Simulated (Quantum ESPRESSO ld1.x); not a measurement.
Species: Pa XL. Configuration: [Kr] 4d10 4f6.

Method: scalar-relativistic Kohn-Sham, LDA (Slater exchange, VWN5 correlation), spin-polarised, spherical densities, point nucleus; open shells are filled with parallel spins first; computed with ld1.x of Quantum ESPRESSO 7.5.

Energy parts (eV):
| part | energy |
|---|---|
| total | -716296.3 |
| kinetic | 843215.1 |
| electron-nucleus | -1731608.2 |
| Hartree | 182640.0 |
| exchange-correlation | -10543.2 |

Orbitals (lengths in bohr, moments of r in powers of bohr):
| orbital | occ. | eigenvalue (eV) | <r^4> | <r^2> |
|---|---|---|---|---|
| 1s up | 1 | -114497 | 2.072e-07 | 0.0002697 |
| 1s down | 1 | -114497 | 2.072e-07 | 0.0002697 |
| 2s up | 1 | -22554.9 | 0.00002853 | 0.004036 |
| 2s down | 1 | -22554.3 | 0.00002852 | 0.004036 |
| 2p up | 3 | -19056.7 | 0.00002573 | 0.003592 |
| 2p down | 3 | -19056.2 | 0.00002572 | 0.003591 |
| 3s up | 1 | -6792.08 | 0.0009927 | 0.02570 |
| 3s down | 1 | -6782.81 | 0.0009897 | 0.02566 |
| 3p up | 3 | -5816.60 | 0.001167 | 0.02738 |
| 3p down | 3 | -5806.91 | 0.001163 | 0.02733 |
| 3d up | 5 | -4963.51 | 0.0008918 | 0.02271 |
| 3d down | 5 | -4955.84 | 0.0008870 | 0.02265 |
| 4s up | 1 | -2726.85 | 0.01730 | 0.1109 |
| 4s down | 1 | -2714.11 | 0.01739 | 0.1112 |
| 4p up | 3 | -2390.12 | 0.02240 | 0.1254 |
| 4p down | 3 | -2378.25 | 0.02254 | 0.1258 |
| 4d up | 5 | -2058.60 | 0.02494 | 0.1298 |
| 4d down | 5 | -2046.85 | 0.02516 | 0.1303 |
| 4f up | 6 | -1728.04 | 0.02105 | 0.1144 |
| 4f down | 0 | -1714.43 | 0.02139 | 0.1152 |
| 5s up | 0 | -1435.12 | 0.1750 | 0.3610 |
| 5s down | 0 | -1429.26 | 0.1768 | 0.3629 |
| 5p up | 0 | -1296.42 | 0.2266 | 0.4097 |
| 5p down | 0 | -1291.19 | 0.2291 | 0.4120 |

The highest occupied level is 4f up at -1728.0 eV. For comparison, the ionisation energy in NIST's Atomic Spectra Database is 1760 eV (theoretical). In exact Kohn-Sham theory the highest level is minus the ionisation energy, but local and semilocal functionals leave it too shallow, through self-interaction and a potential that decays too fast; potentials with the right tail come closer. Spin moment in Bohr magnetons: 6. The density falls to 0.001 e/bohr^3 at r = 1.00 bohr. Summed over all electrons, <r^2> = 3.435 bohr^2, which gives a Langevin (diamagnetic) susceptibility term of -2.72 x 10^-6 cm^3/mol.

Beside tabulated values, note that scalar-relativistic runs lack spin-orbit coupling.

Cost: the calculation behind this took 0.95 s (wall time) on one thread (processor not recorded).
